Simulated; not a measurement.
Z-matrix (Å, degrees):
```
C
O 1 1.2909
H 2 0.9739 1 113.47
N 1 1.2926 2 119.11 3 179.97
H 4 1.0132 1 120.60 2 179.98
H 4 1.0170 5 118.22 1 179.99
H 1 1.0875 2 121.33 3 -0.04
```
Charge +2, spin multiplicity 2.

Calculation: frozen-core CCSD(T)/cc-pVTZ // TPSSh-D3(BJ)/def2-TZVP. The geometry is that of the parent (protonated formamide) before the electron was removed. The unrestricted HF reference is strongly spin-contaminated (⟨S²⟩ = 0.97, well above the value for a pure doublet), and all the energies and the T1 diagnostic below rest on it.

| Item | Result |
|---|---|
| HF energy | -168.71128 Ha |
| MP2 correlation energy | -0.52378 Ha |

Problem. Estimate the CCSD correlation energy, the (T) correction, the total energy and the T1 diagnostic.

Solution. 
| Quantity | Value |
|---|---|
| CCSD correlation energy | -0.56187 Ha |
| (T) correction | -0.02154 Ha |
| CCSD(T) total energy | -169.29469 Ha |
| T1 diagnostic | 0.032 |
